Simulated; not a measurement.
Computed with an electronic-structure code on PBE0-D4/def2-TZVP structures; ΔE is electronic, products minus reactants. CCSD(T)/CBS adds triple-zeta CCSD(T) − MP2 to the extrapolated MP2 energy (def2 sets, frozen cores). Functionals use def2-TZVPP. B3LYP here is the variant with VWN-RPA as its local correlation; programs differ in this. For Ga, Se outer-core shells are correlated without core-valence functions, which leaves a few kJ/mol of doubt a bond. Scalar relativity is left out up to krypton. One conformer a species, not always the lowest.

`C[Se][GaH2]` + `C=NC` → `C/N=C\[Se]C` + `[GaH3]`  (formal exchange of groups at the Se–Ga bond)

`C[Se][GaH2]`:

Z-matrix (Å, degrees):
```
C
Se 1 1.961
H 1 1.088 2 108.4
H 1 1.088 2 108.4 3 119.3
H 1 1.088 2 110.3 3 -120.4
Ga 2 2.306 1 100.1 3 120.4
H 6 1.560 2 117.1 1 -180.0
H 6 1.566 2 116.4 1 0.0
```

`C=NC`:

```xyz
8

C     0.923   -0.610   -0.681
N    -0.311   -0.554   -0.453
C    -0.779    0.424    0.494
H     1.657    0.048   -0.193
H     1.304   -1.340   -1.394
H     0.024    1.032    0.935
H    -1.496    1.085   -0.001
H    -1.322   -0.085    1.294
```

`C/N=C\[Se]C`:

Z-matrix (Å, degrees):
```
C
N 1 1.439
H 1 1.100 2 112.5
H 1 1.090 2 109.8 3 121.3
H 1 1.096 2 109.9 3 -120.3
C 2 1.253 1 119.4 3 37.1
Se 6 1.919 2 127.0 1 0.3
H 6 1.091 2 120.1 1 179.5
C 7 1.943 6 95.7 2 -175.2
H 9 1.089 7 110.1 6 -56.6
H 9 1.088 7 110.4 6 66.1
H 9 1.089 7 106.7 6 -175.0
```

`[GaH3]`:

Z-matrix (Å, degrees):
```
Ga
H 1 1.568
H 1 1.568 2 120.0
H 1 1.568 2 120.0 3 -179.9
```

```csv
level,ΔE (eV)
B3LYP-D4,1.31
ωB97X-V,1.31
SCS-MP2/def2-TZVPP,1.32
CCSD/CBS(def2),1.42
```

Question: What does CCSD(T)/CBS give? (An estimate is asked.)

Answer: the program gave: +1.38 eV. The listed levels differ from it by -0.07, -0.07, -0.06, 0.04 eV.

Largest T1 diagnostic among the species: 0.013.

The D4 term adds −0.04 eV with B3LYP and −0.02 eV with PBE0; it sums over pairs of atoms, weighted by their polarisabilities, and B3LYP, whose exchange is more repulsive, gets the larger term. In def2-TZVPP, CCSD(T) changes the Hartree–Fock value by −0.20 eV (the triples alone add −0.04 eV) and MP2 changes it by −0.24 eV. From PBE to PBE0 (25 % exact exchange), in def2-TZVPP and without D4, ΔE moves by +0.08 eV.

CCSD(T)/CBS has its own doubt, a few kJ/mol and more with outer-core shells, so smaller differences from it don't rank the levels.

Wall-clock times of runs on species here (4 to 12 atoms): PBE0-D4/def2-TZVPP single point (4 runs), 0.75 to 2.4 s each; B3LYP-D4/def2-TZVPP single point (4 runs), 1.1 to 3.5 s each; wB97X-V/def2-TZVPP single point (4 runs), 2 to 6 s each; PBE0-D4/def2-TZVP relaxation (4 runs), 2.3 to 37 s each; CCSD(T)/def2-TZVPP single point (4 runs), 2.8 s to 1.7 min each; PBE0-D4/def2-TZVP vibrational analysis (3 runs), 14 to 91 s each. They ran on 2 to 4 threads of AMD EPYC 9R45 or Arm Neoverse V1 (where recorded). Some hosts were shared, so the times are rough. The program was a development build.
